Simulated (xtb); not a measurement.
Someone meant to run GFN2-xTB in xtb 6.7.1 on H2Ga, charge +1, singlet, at a GFN2-xTB geometry (such geometries of metal compounds can be far from the true shape).

Here is a job for xtb.
```
$ xtb mol.xyz --gfn 2 --chrg 1 --uhf 0 --iterations 3 --json

# file mol.xyz
3

Ga     0.00000000     0.00000000     0.00000000
H     -0.00000000    -0.00000000    -1.56355402
H      0.00000000     0.00000000     1.56355402
```

The log (banner, timings and long lists left out):

```
          :  PC potential                    false          :
          :  electronic temp.          300.0000000     K    :
          :  accuracy                    1.0000000          :
          :  -> integral cutoff          0.2500000E+02      :
          :  -> integral neglect         0.1000000E-07      :
          :  -> SCF convergence          0.1000000E-05 Eh   :
          :  -> wf. convergence          0.1000000E-03 e    :
          :  Broyden damping             0.4000000          :
          :  net charge                          1          :
          :  unpaired electrons                  0          :
          ...................................................

 iter      E             dE          RMSdq      gap      omega  full diag
   1     -1.7002747 -0.170027E+01  0.293E+01    3.30       0.0  T
   2     -1.7011323 -0.857553E-03  0.180E+01    3.22       1.0  T
   3     -1.7013398 -0.207483E-03  0.715E-01    3.19       1.0  T

   *** convergence criteria cannot be satisfied within 3 iterations ***

         #    Occupation            Energy/Eh            Energy/eV
      -------------------------------------------------------------
         1        2.0000           -0.8338721             -22.6908
         2        2.0000           -0.6710652             -18.2606 (HOMO)
         3                         -0.5539403             -15.0735 (LUMO)
         4                         -0.4326934             -11.7742
         5                         -0.4326934             -11.7742
         6                         -0.3114503              -8.4750
         7                         -0.3114503              -8.4750
       ...                                ...                  ...
ERROR STOP

Error termination. Backtrace:
        11                          0.7985703              21.7302
      -------------------------------------------------------------
                  HL-Gap            0.1171249 Eh            3.1871 eV
             Fermi-level           -0.6125028 Eh          -16.6670 eV

########################################################################
[ERROR] Program stopped due to fatal error
-3- Single point calculation terminated
-2- xtb_calculator_singlepoint: Electronic structure method terminated
-1- scf: Self consistent charge iterator did not converge
########################################################################

abnormal termination of xtb
```

Find the mistake and give the fix.

--iterations 3 is too few SCF cycles. The run doesn't converge: `-1- scf: Self consistent charge iterator did not converge`. Mend: leave the default.
```diff
-$ xtb mol.xyz --gfn 2 --chrg 1 --uhf 0 --iterations 3 --json
+$ xtb mol.xyz --gfn 2 --chrg 1 --uhf 0 --json
```
The mended run converges to -1.69362 Eh.
